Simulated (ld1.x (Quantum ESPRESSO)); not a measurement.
# Rh: PAW pseudisation with PBE, scalar-relativistic reference atom.

ld1.x (Quantum ESPRESSO) 7.5 input, shortened:

```
&input
   title='Rh', zed=45., rel=1, dft='PBE', iswitch=3,
   config='[Kr] 4d8 5s0.75 5p0.25'
 /
 &inputp
   pseudotype=3, lpaw=.true., tm=.true., lloc=-1, rcloc=2.30,
   nlcc=.true., new_core_ps=.true., rcore=1.40,
   which_augfun='BESSEL', rmatch_augfun=1.25
 /
6
5S  1  0   0.75   0.00  2.40  2.75  0.0
5S  1  0   0.00   4.15  2.40  2.75  0.0
5P  2  1   0.25   0.00  2.55  2.70  0.0
5P  2  1   0.00   0.60  2.55  2.70  0.0
4D  3  2   8.00   0.00  1.60  2.15  0.0
4D  3  2   0.00   3.45  1.60  2.15  0.0
 &test
   configts(1)='4d8 5s0.75 5p0.25'
 /
```

Results:

* Cutoffs needed: 21 Ry and 40 Ry (the cutoffs (Ry, on a coarse ladder) from which the occupation-weighted sum of valence levels, in a spherical-Bessel basis at the reference potential, stays within 10 and 1 mRy of its value at 400 Ry)
* Ghost test: no extra level below or beside the all-electron valence levels (s, p, d, f tested) (spherical-Bessel basis up to 400 Ry, 20 bohr box)
* Largest excitation error: -379 meV (all-electron minus pseudo) for 4d6 5s0 5p0, out of 7 test configurations
* Lowest eigenvalue of the overlap operator: 0.58 (p channel)

Generation and tests took about 1.5 s on one core of a shared server CPU.
